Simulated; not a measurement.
Results of a calculation; reference values are marked as such.
Polarisability of neutral americium, [Rn] 5f7 7s2, at imaginary frequency. Level of theory: scalar-relativistic Kohn-Sham, PBE, spin-polarised, spherical densities, finite nucleus; open shells are filled with parallel spins first (spin-orbit coupling, left out, can overturn this in heavy ions); Fermi nuclear charge, rms radius 5.9048 fm (a radial shooting solver on a logarithmic mesh with Libxc functionals). Response by self-consistent Sternheimer equations with the Hartree and adiabatic LDA kernel, the relativistic mass of each level held fixed and spin-orbit coupling left out.

| w (hartree) | alpha1(iw) (bohr^3) |
|---|---|
| 0.00266 | 147.3 |
| 0.0143 | 145.5 |
| 0.0360 | 136.3 |
| 0.0697 | 113.9 |
| 0.118 | 82.16 |
| 0.186 | 52.93 |
| 0.280 | 32.65 |
| 0.413 | 20.39 |
| 0.605 | 13.13 |
| 0.892 | 8.523 |
| 1.35 | 5.316 |
| 2.12 | 3.016 |
| 3.59 | 1.463 |
| 6.94 | 0.5396 |
| 17.5 | 0.1188 |

Static values: alpha1 = 147.3 bohr^3 (21.83 angstrom^3; uncoupled 280.3). Recommended static value: 131 bohr^3 (Schwerdtfeger and Nagle, 2023 table).

Run time: the calculation behind this took 4.4 s on one thread (processor not recorded).
